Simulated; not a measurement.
Consider the cleavage of the Si–Si bond: `C[SiH]([SiH3])BN` + `C[S][Mg][OH]` → `C[S][Mg][O][SiH3]` + `C[SiH2]BN`.

Computed with an electronic-structure code on PBE0-D4/def2-TZVP structures; ΔE is electronic, products minus reactants. CCSD(T)/CBS adds triple-zeta CCSD(T) − MP2 to the extrapolated MP2 energy (def2 sets, frozen cores). DFT in def2-TZVPP. For Mg outer-core shells are correlated without core-valence functions, which leaves a few kJ/mol of doubt a bond. Each species was taken in one conformer, which may not be the lowest.

| species | PBE energy (Eh) |
| --- | --- |
| `C[SiH]([SiH3])BN` | -702.33382 |
| `C[S][Mg][OH]` | -713.71464 |
| `C[S][Mg][O][SiH3]` | -1004.30286 |
| `C[SiH2]BN` | -411.78077 |

(1) Work out ΔE.

Largest T1 diagnostic among the species: 0.013.

## Answers

(1) ΔE = (-1004.30286) + (-411.78077) − (-702.33382) − (-713.71464) = -0.03517 Eh = -0.96 eV. CCSD(T)/CBS gives -1.22 eV.

The D4 term adds +0.06 eV with B3LYP and +0.04 eV with PBE0; it sums over pairs of atoms, weighted by their polarisabilities, and B3LYP, whose exchange is more repulsive, gets the larger term. In def2-TZVPP, CCSD(T) changes the Hartree–Fock value by +0.31 eV (the triples alone add +0.04 eV) and MP2 changes it by +0.27 eV. From PBE to PBE0 (25 % exact exchange), in def2-TZVPP and without D4, ΔE moves by −0.09 eV.

B3LYP here is the variant with VWN-RPA as its local correlation; programs differ in this.

Wall times of runs on species here (8 to 15 atoms): PBE0-D4/def2-TZVPP single point (4 runs), 2.8 to 6 s each on 2 to 4 threads; CCSD(T)/def2-TZVPP single point (4 runs), 15 s to 16 min each on 2 to 4 threads, plus one NVIDIA H100 GPU for one of the runs. They ran on AMD EPYC 7R13 or Arm Neoverse V2 (where recorded). Some hosts and some GPUs were shared, and the program was a development build.
